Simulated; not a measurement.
The gradient vanishes at this geometry of Mo2O (point group C2v).

```xyz
3

O      1.1627     0.0000     0.0000
Mo    -0.5814     0.9914     0.0000
Mo    -0.5814    -0.9914     0.0000
```
Charge 0, spin multiplicity 1.

Problem. Is this stationary point a minimum or a saddle point for PBE/def2-TZVP with def2 ECPs, restricted? Give the evidence from the Hessian.

Solution. First-order saddle, 284i cm⁻¹. Vibrational wavenumbers (cm⁻¹): 284i, 498, 697. The lowest imaginary mode moves mainly O1. Stepping along it and relaxing lowers the energy by 0.097 eV: the network is kept, and the end is planar, 3 bonds (2 Mo with 2 neighbours, 1 O with 2 neighbours) (that point against this one: Mo–O 1.84/2.24 against 2.01 Å; sorted bond angles differing by up to 11°), and the point group is then Cs (minimum). Spin–orbit coupling is left out, which matters for heavy atoms. The multiplicity was held at 1; other spin states were not compared, and one may lie lower.
